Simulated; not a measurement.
`C[CH2][Zn][NH2]` + silanol → `[NH2][Zn][O][SiH3]` + ethane  (ligand exchange at a Zn–C bond)

Isolated molecules relaxed with PBE0-D4/def2-TZVP; ΔE leaves out vibrations. CCSD(T)/CBS is the MP2 limit (def2-TZVPP, def2-QZVPP) plus CCSD(T) − MP2 in def2-TZVPP, frozen cores. This one scheme is used for every species. Functionals use def2-TZVPP. B3LYP here is the variant with VWN-RPA as its local correlation; programs differ in this. Scalar relativity is left out up to krypton. One conformer a species, not always the lowest.

`C[CH2][Zn][NH2]`:

```xyz
11

C    -0.305    1.450   -1.060
C    -0.881    0.618    0.083
Zn    0.199   -0.893    0.645
N     1.130   -2.337    1.254
H    -0.160    0.856   -1.966
H    -0.964    2.284   -1.326
H     0.667    1.880   -0.804
H    -1.869    0.233   -0.191
H    -1.048    1.249    0.963
H     2.003   -2.193    1.742
H     1.229   -3.148    0.661
```

`O[SiH3]`:

```xyz
6

O    -0.260    0.876    0.898
Si    0.070   -0.366   -0.133
H    -0.321    1.759    0.531
H    -0.975   -0.500   -1.184
H     0.104   -1.588    0.701
H     1.382   -0.181   -0.814
```

`[NH2][Zn][O][SiH3]`:

```xyz
9

N     1.392   -1.128   -2.266
Zn    0.522   -0.190   -0.989
O    -0.311    0.885    0.132
Si   -1.013    0.937    1.592
H     2.289   -1.507   -1.993
H     0.862   -1.876   -2.694
H    -2.009   -0.163    1.768
H    -0.010    0.806    2.689
H    -1.721    2.235    1.760
```

`CC`:

Z-matrix (Å, degrees):
```
C
C 1 1.519
H 1 1.093 2 111.4
H 1 1.093 2 111.4 3 120.0
H 1 1.093 2 111.4 3 -120.0
H 2 1.093 1 111.4 3 180.0
H 2 1.093 1 111.4 3 -60.0
H 2 1.093 1 111.4 3 60.0
```

```tsv
level	ΔE (eV)
B3LYP-D4	-0.95
CAM-B3LYP	-0.99
```

Question: What does CCSD(T)/CBS give? (An estimate is asked.)

Answer: the program gave: -0.97 eV. The listed levels differ from it by 0.02, -0.02 eV.

Largest T1 diagnostic among the species: 0.015.

From BLYP to BHLYP (50 % exact exchange), in def2-TZVPP and without D4, ΔE moves by −0.13 eV. Leaving LDA and LC-ωPBE aside and taking each functional with its dispersion term where it has one, the values, not all of them listed here, spread over 0.22 eV, from BHLYP-D4 to PBE-D4. LDA lies +0.06 eV from PBE without D4. At CCSD(T), def2-SVP lies −0.16 eV from the extrapolated value and def2-TZVPP −0.00 eV.

Wall-clock times of runs on species here (6 to 11 atoms): CCSD(T)/def2-SVP single point (2 runs), 0.4 to 0.5 s each on 2 threads; PBE0-D4/def2-TZVPP single point (4 runs), 0.65 to 3.6 s each on 2 to 4 threads; LC-wPBE/def2-TZVPP single point (2 runs), 2.7 to 3 s each on 4 threads; MP2/def2-QZVPP single point, 4.3 s on 2 threads; PBE0-D4/def2-TZVP relaxation (4 runs), 2.7 s to 2.1 min each on 2 to 4 threads; CCSD(T)/def2-QZVPP single point, 4.8 min on 2 threads. The processor was Arm Neoverse V1 (where recorded). Some hosts were shared, and the program was a development build.
